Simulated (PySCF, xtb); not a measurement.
# C3B: 4 structures ranked

4 gas-phase structures of C3B, found in a search over its isomers (lower ones may exist). Each was relaxed with GFN2-xTB:

A. a doublet given by its coordinates
B. a doublet given by its coordinates
C. `[C]=C1B=[C]1`, a doublet
D. `[C]#C[B-]#[C+]`, a doublet

B (Å):

```xyz
4

C    -1.2154    0.6266   -0.4534
C    -0.4624    1.4563   -1.1567
C     0.4048    1.9288   -1.9429
B    -2.2836    0.3071    0.3101
```

Close contacts (Å): C1–C2 1.32, C1–B4 1.35, C2–C3 1.26.

A (Å):

| atom | x (Å) | y (Å) | z (Å) |
| --- | --- | --- | --- |
| C | 0.1035 | 0.8068 | -0.6580 |
| C | -0.8407 | 1.0668 | -1.6369 |
| C | -1.7911 | 1.5269 | -0.7439 |
| B | -1.0463 | 0.7477 | 0.2787 |

Close contacts (Å): C1–C2 1.38, C1–B4 1.48, C2–C3 1.38, C3–B4 1.49.

Question: Estimate their order in r2SCAN-D4/def2-SVP energy at these geometries, lowest first.

Answer: Calculated order at r2SCAN-D4/def2-SVP: B (0.0), A (9.3), C (22.6), D (34.0) kcal/mol.

Energies above the lowest of each column, in kcal/mol:

```csv
structure,GFN2-xTB,HF/STO-3G,r2SCAN-D4/def2-SVP
B,0.0,0.5,0.0
A,20.2,0.0,9.3
C,24.5,14.7,22.6
D,31.4,16.6,34.0
```

r2SCAN-D4/def2-SVP puts B lowest; HF/STO-3G picks A. Frequencies (PBE0-D3(BJ)/def2-SVP) were run for B alone. Open shells are spin-unrestricted, some with notable spin contamination.

Over these structures GFN2-xTB departs from r2SCAN-D4/def2-SVP by 4.2 kcal/mol on average once a common shift is removed. The r2SCAN-D4/def2-SVP energy: about 47 s on a shared host (PySCF 2.14.0, xtb 6.7.1).
